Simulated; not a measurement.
The francium ion Fr2+, configuration [Hg] 6p5. All-electron calculation, scalar-relativistic Kohn-Sham, r2SCAN, spin-unpolarised, spherical densities, finite nucleus; meta-GGA in the generalised Kohn-Sham scheme; Fermi nuclear charge, rms radius 5.6951 fm. Program: a radial shooting solver on a logarithmic mesh with Libxc functionals.

Unscreened Slater integrals over Kohn-Sham orbitals (eV).

| integral | value |
|---|---|
| F0(6p,6p) | 11.434 |
| F2(6p,6p) | 6.2668 |
| F0(6p,6s) | 12.469 |
| G1(6p,6s) | 7.8477 |
| F0(6p,5d) | 13.972 |
| F2(6p,5d) | 4.5737 |
| G1(6p,5d) | 1.4991 |
| G3(6p,5d) | 1.3717 |
| F0(6p,5p) | 14.307 |
| F2(6p,5p) | 3.7709 |
| G0(6p,5p) | 0.64659 |
| G2(6p,5p) | 0.88588 |
| F0(6s,6s) | 14.006 |
| F0(6s,5d) | 16.552 |
| G2(6s,5d) | 3.0312 |
| F0(6s,5p) | 17.100 |
| G1(6s,5p) | 1.4110 |
| F0(5d,5d) | 23.738 |
| F2(5d,5d) | 12.553 |
| F4(5d,5d) | 8.4900 |
| F0(5d,5p) | 25.860 |
| F2(5d,5p) | 13.401 |
| G1(5d,5p) | 16.587 |
| G3(5d,5p) | 10.416 |
| F0(5p,5p) | 28.812 |
| F2(5p,5p) | 15.583 |

Derived for the open shells (J is the average intra-shell exchange parameter used in DFT+U). 6p: J = F2/5 = 1.253 eV.

Run time: the calculation behind this needed 0.13 s of wall time on one thread (processor not recorded).
